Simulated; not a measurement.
Reactions of `BN(C)[SiH3]`.

Calculated with an electronic-structure code (gas phase, PBE0-D4/def2-TZVP geometries, no zero-point term in ΔE). CCSD(T)/CBS adds triple-zeta CCSD(T) − MP2 to the extrapolated MP2 energy (def2 sets, frozen cores). This one scheme is used for every species. Functionals use def2-TZVPP. Elements past krypton have def2 core potentials. For Ga, Sn outer-core shells are correlated without core-valence functions, which leaves a few kJ/mol of doubt a bond. Scalar relativity is left out up to krypton. Each species was taken in one conformer, which may not be the lowest.

```
                                                                        reaction  CCSD/CBS(def2) (eV)  ωB97M-V (eV)
                                 `BN(C)[SiH3]` + `CNCF` → `BN(C)CF` + `CN[SiH3]`                 0.03          0.05
                                   `BN(C)[SiH3]` + `OPS` → `OP([SiH3])S` + `BNC`                 0.30          0.25
                     `BN(C)[SiH3]` + `C=CN[SiH3]` → `BN([SiH3])C=C` + `CN[SiH3]`                 0.12          0.14
            `BN(C)[SiH3]` + `[NH2][GaH][SiH3]` → `[SiH3][NH][GaH][SiH3]` + `BNC`                -0.20         -0.20
`BN(C)[SiH3]` + `[F][Sn]([F])([Cl])[Cl]` → `BN(C)[SiH2]F` + `[F][SnH]([Cl])[Cl]`                -1.18         -1.18
```

(1) Give the CCSD(T)/CBS values in the same order. (Best estimate.)

Largest T1 diagnostic: 0.015, for `[NH2][GaH][SiH3]`.

Results:

(1) The calculation gave: 0.04, 0.28, 0.12, -0.20, -1.15 eV.

Wall times of runs on species here (5 to 13 atoms): PBE0-D4/def2-TZVPP single point (14 runs), 0.85 to 5.5 s each on 2 to 4 threads, plus one NVIDIA H100 GPU for one of the runs; PBE0-D4/def2-TZVP vibrational analysis (11 runs), 28 s to 3.8 min each on 2 to 4 threads, plus one NVIDIA H100 GPU for 2 of the runs. They ran on various AMD EPYC, Arm Neoverse and Intel Xeon processors (where recorded). Some hosts and some GPUs were shared with other jobs. The program was a development build.
